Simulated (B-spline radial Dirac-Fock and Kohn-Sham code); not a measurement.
These are calculated numbers from a B-spline atomic structure program; the model is one-electron (LDA, Dirac) transition rates at Dirac-Fock energies. Free neutral atoms.

Task: Order these holes by fluorescence yield, smallest first.
A. F K (1s)
B. Es M5 (3d5/2)
C. Cs L3 (2p3/2)
D. Np M5 (3d5/2)
E. Rf M5 (3d5/2)

Result: A (0.0112), D (0.0469), B (0.0601), E (0.0722), C (0.0989).
